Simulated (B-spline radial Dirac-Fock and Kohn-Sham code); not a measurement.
Z = 92 (uranium), transition energy 159 keV. These are calculated numbers from a radial atomic solver; the model is a Dirac-Hartree-Slater potential of the neutral atom with a Latter tail (no hole, which puts coefficients of high multipoles low close above an edge), finite nucleus with surface currents. Subshells that would emit electrons below 1 keV are left out.

Question: A pure transition shows α(K) = 4.73, L1/L2 = 7.91 and L1/L3 = 179. What is its multipolarity?
A. E2
B. E4
C. M3
D. M1
E. M4
F. E1
G. E3
H. M2

Answer: D. For comparison, α(K), L1/L2, L1/L3 are E1 0.131, 2.34, 3.07; E2 0.208, 0.0953, 0.174; E3 0.326, 0.0679, 0.154; E4 0.528, 0.0634, 0.158; M2 18.8, 7.20, 5.81; M3 36.5, 5.46, 1.04; M4 59.1, 4.34, 0.426.
